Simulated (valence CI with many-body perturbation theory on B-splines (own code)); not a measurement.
**Hs⁵⁺: electric-dipole lines**

Computed by relativistic CI+MBPT: three valence electrons over a frozen Dirac-Fock core [Rn] 5f14, a basis of 7 s, 7 p, 8 d, 6 f, 4 g, 1 h functions for each j, with the one-electron correlation potential Σ1 (screened to all orders), the two-electron term Σ2, the three-electron term Σ3, Breit, model QED; selected single and double excitations, second order for the rest, scaled by the run's own slope (own B-spline code, finite nucleus).

No measured levels were compared; by estimate terms of the open shell hold to 2 to 4 % of their energy, and close levels can change places; different configurations can be misplaced against each other by 1,000 to 8,000 cm⁻¹. The list stops below the first excitations out of the core.

Lines 101 to 150 of 600 in falling wavelength, among levels below 242160 cm⁻¹, chosen from the strongest by gf and those to the six lowest levels. Wavelengths and rates use the calculated energies, so an error of 2000 cm⁻¹ moves a line at 96.14 nm by 1.9 % and its rate by three times that or more. Electric multipoles are in the length gauge, E1 and E2 with the static RPA response of the core. Weak lines are less certain than strong ones. Lines between different terms over intervals too small for the method are left out, as are lines whose strength nearly cancels. Where a level lies close to another of its J and parity, the split of strength between their lines is uncertain. The highest levels of a list are the least certain.

Levels are named by their leading jj configuration (3d3/2^4 stands for four electrons in 3d with j = 3/2), which in mixed levels can hold well under half, so a name can repeat and another be missing. Letters in brackets count levels of one name in rising energy.

```csv
λ vac (nm),Upper,Lower,A (s⁻¹),S (a.u.)
96.14,(6d3/2 6d5/2 7p1/2) J=3/2 [b],(6d3/2 6d5/2^2) J=5/2 [a],9.60e+07,1.68e-01
96.01,(6d3/2^2 7p1/2) J=3/2,(6d3/2^2 6d5/2) J=3/2,1.78e+07,3.12e-02
95.84,(6d3/2 6d5/2 7p1/2) J=5/2 [b],(6d3/2 6d5/2^2) J=3/2 [a],1.54e+08,4.01e-01
95.66,(6d3/2^2 7p3/2) J=7/2,(6d3/2 6d5/2 7s) J=5/2 [a],1.80e+08,6.23e-01
95.42,(6d3/2 6d5/2 7p3/2) J=5/2 [c],(6d5/2^2 7s) J=7/2,7.44e+07,1.91e-01
94.97,(6d3/2 6d5/2 7p3/2) J=5/2 [b],(6d5/2^2 7s) J=5/2,8.26e+07,2.09e-01
94.94,(6d3/2 6d5/2 7p3/2) J=7/2 [c],(6d5/2^2 7s) J=7/2,4.73e+07,1.60e-01
94.84,(6d5/2^2 7p1/2) J=7/2,(6d3/2 6d5/2 7s) J=7/2 [a],6.04e+07,2.03e-01
94.76,(6d3/2 6d5/2 7p3/2) J=5/2 [d],(6d5/2^2 7s) J=7/2,2.16e+08,5.45e-01
93.30,(6d3/2 7s 7p3/2) J=3/2 [b],(6d5/2 7s^2) J=5/2,1.36e+08,2.18e-01
93.19,(6d5/2^2 7p1/2) J=9/2,(6d3/2 6d5/2 7s) J=7/2 [a],1.29e+08,5.14e-01
93.18,(6d5/2^2 7p1/2) J=7/2,(6d5/2^3) J=9/2,5.55e+07,1.77e-01
92.81,(6d5/2^2 7p3/2) J=5/2 [a],(6d3/2 7s^2) J=3/2,1.06e+08,2.51e-01
91.11,(6d5/2 7s 7p1/2) J=5/2,(6d3/2 6d5/2 7s) J=7/2 [b],1.28e+08,2.87e-01
91.02,(6d5/2^2 7p1/2) J=5/2,(6d5/2^3) J=3/2,1.62e+08,3.62e-01
90.69,(6d3/2 6d5/2 7p3/2) J=7/2 [a],(6d5/2^3) J=5/2,1.16e+08,3.42e-01
90.66,(6d3/2 6d5/2 7p3/2) J=7/2 [a],(6d3/2 6d5/2 7s) J=7/2 [b],7.53e+07,2.22e-01
90.42,(6d5/2^2 7p3/2) J=1/2,(6d3/2 7s^2) J=3/2,4.00e+08,2.92e-01
90.12,(6d5/2 7s 7p1/2) J=5/2,(6d3/2 6d5/2 7s) J=3/2 [b],1.17e+08,2.53e-01
89.87,(6d3/2 6d5/2 7p3/2) J=9/2 [b],(6d5/2^2 7s) J=9/2,2.45e+08,8.78e-01
89.80,(6d3/2^2 7p3/2) J=7/2,(6d3/2 6d5/2 7s) J=7/2 [a],6.33e+07,1.81e-01
89.78,(6d5/2^2 7p3/2) J=3/2 [a],(6d3/2 7s^2) J=3/2,3.22e+08,4.60e-01
89.64,(6d3/2 6d5/2 7p3/2) J=5/2 [a],(6d5/2^3) J=5/2,1.17e+08,2.49e-01
89.59,(6d3/2 6d5/2 7p3/2) J=3/2 [b],(6d3/2 6d5/2 7s) J=1/2,3.81e+08,5.41e-01
89.35,(6d3/2 6d5/2 7p1/2) J=5/2 [b],(6d3/2 6d5/2^2) J=7/2 [a],7.58e+07,1.60e-01
89.11,(6d3/2^2 7p1/2) J=1/2,(6d3/2^2 6d5/2) J=1/2,8.48e+07,5.92e-02
88.53,(6d5/2^2 7p1/2) J=3/2,(6d5/2^3) J=3/2,1.57e+08,2.15e-01
88.50,(6d3/2 6d5/2 7p3/2) J=7/2 [c],(6d5/2^2 7s) J=9/2,1.21e+08,3.32e-01
88.29,(6d3/2 6d5/2 7p1/2) J=5/2 [b],(6d3/2^2 6d5/2) J=5/2 [b],1.68e+08,3.42e-01
87.97,(6d3/2 6d5/2 7p3/2) J=5/2 [e],(6d5/2^2 7s) J=5/2,1.16e+08,2.35e-01
87.17,(6d5/2^2 7p3/2) J=5/2 [a],(6d5/2^2 7s) J=3/2,2.16e+08,4.24e-01
86.85,(6d3/2^2 7p1/2) J=1/2,(6d3/2^2 6d5/2) J=3/2,6.91e+07,4.47e-02
86.66,(6d5/2^2 7p1/2) J=7/2,(6d3/2 6d5/2^2) J=7/2 [b],1.74e+08,4.48e-01
86.49,(6d3/2 6d5/2 7p3/2) J=7/2 [b],(6d5/2^3) J=5/2,2.68e+08,6.85e-01
86.46,(6d3/2 6d5/2 7p3/2) J=7/2 [b],(6d3/2 6d5/2 7s) J=7/2 [b],8.00e+07,2.04e-01
86.38,(6d5/2^2 7p1/2) J=1/2,(6d3/2 6d5/2^2) J=3/2 [b],7.30e+08,4.64e-01
86.29,(6d3/2^2 7p1/2) J=5/2,(6d3/2^3) J=3/2,5.03e+08,9.57e-01
86.26,(6d3/2 6d5/2 7p1/2) J=7/2 [a],(6d3/2^2 6d5/2) J=9/2,4.30e+08,1.09e+00
86.22,(6d5/2^2 7p1/2) J=5/2,(6d3/2 6d5/2^2) J=7/2 [b],3.76e+08,7.13e-01
86.16,(6d3/2 6d5/2 7p1/2) J=7/2 [b],(6d3/2^2 6d5/2) J=5/2 [b],6.78e+08,1.71e+00
86.07,(6d5/2 7s 7p1/2) J=7/2,(6d5/2^3) J=5/2,1.57e+08,3.96e-01
86.04,(6d5/2 7s 7p1/2) J=7/2,(6d3/2 6d5/2 7s) J=7/2 [b],5.80e+08,1.46e+00
85.97,(6d3/2 6d5/2 7p3/2) J=3/2 [c],(6d3/2 6d5/2 7s) J=1/2,2.35e+08,2.95e-01
85.37,(6d3/2 6d5/2 7p1/2) J=3/2 [b],(6d3/2^2 6d5/2) J=5/2 [b],6.65e+08,8.17e-01
85.28,(6d5/2^2 7p1/2) J=9/2,(6d3/2 6d5/2^2) J=7/2 [b],5.44e+07,1.67e-01
85.06,(6d5/2^2 7p3/2) J=1/2,(6d5/2^2 7s) J=3/2,1.33e+09,8.07e-01
85.05,(6d3/2 6d5/2 7p3/2) J=1/2 [a],(6d3/2 6d5/2 7s) J=3/2 [b],8.65e+08,5.25e-01
85.00,(6d3/2 6d5/2 7p3/2) J=1/2 [b],(6d3/2 6d5/2 7s) J=1/2,1.50e+09,9.10e-01
84.91,(6d3/2 6d5/2 7p1/2) J=7/2 [a],(6d3/2^2 6d5/2) J=7/2,2.89e+08,6.99e-01
84.79,(6d3/2 7s 7p1/2) J=1/2,(6d3/2^2 7s) J=1/2,7.39e+08,4.45e-01
```

Timing: the run behind this needed 1.7 min of wall time on one thread of Intel Xeon at 2.3 GHz. The host was shared, so the time is rough.
